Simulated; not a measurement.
Values are calculated unless marked as measured or tabulated.
Cn I, 112 electrons, occupied as [Rn] 5f14 6d10 7s2 (a chosen configuration; the ground configuration is not known).

Level of theory: scalar-relativistic Kohn-Sham, B86b exchange with PBE correlation, spin-polarised, spherical densities, point nucleus (a radial shooting solver on a logarithmic mesh with Libxc functionals).

Energy parts (eV):
| part | energy |
|---|---|
| total | -1280915.16 |
| kinetic | 1730122.11 |
| electron-nucleus | -3447572.67 |
| Hartree | 455245.94 |
| exchange-correlation | -18710.54 |

Orbitals (lengths in bohr, moments of r in powers of bohr; <r^-3> diverges for s and p1/2):
orbital  occ.  eigenvalue (eV)   <1/r>      <r^4>      <r^2>  <r^-3>
1s          2        -193813.1   192.6  6.051e-08  0.0001383       -
2s          2        -39469.75   45.24  7.371e-06   0.002015       -
2p          6        -29379.93   31.37  9.217e-06   0.002131  116500
3s          2        -10563.19   16.00  0.0002641    0.01317       -
3p          6        -7878.403   12.28  0.0004017    0.01601   30690
3d         10        -6302.339   11.04  0.0003247    0.01369    2680
4s          2        -3010.691   6.961   0.004944    0.05891       -
4p          6        -2144.955   5.581   0.008211    0.07543    8908
4d         10        -1545.332   4.989    0.01000    0.08142   733.6
4f         14        -988.6133   4.628   0.009103    0.07363   172.1
5s          2        -776.4669   3.285    0.07168     0.2275       -
5p          6        -489.6263   2.657     0.1339     0.3088    2539
5d         10        -271.6400   2.268     0.2304     0.3969   184.5
5f         14         -72.3881   1.828     0.5752     0.5856   31.36
6s          2        -137.4146   1.489      1.259     0.9477       -
6p          6         -61.0294   1.128      3.398      1.526   501.2
6d         10          -8.0298  0.7436      24.51      3.620   19.32
7s          2          -9.4602  0.5231      73.55      6.772       -

The highest occupied level is 6d at -8.030 eV. The density falls to 0.001 e/bohr^3 at r = 4.29 bohr. Summed over all electrons, <r^2> = 77.97 bohr^2, which gives a Langevin (diamagnetic) susceptibility term of -61.7 x 10^-6 cm^3/mol.

Run time: the calculation behind this took 0.41 s of wall time on one thread (processor not recorded).
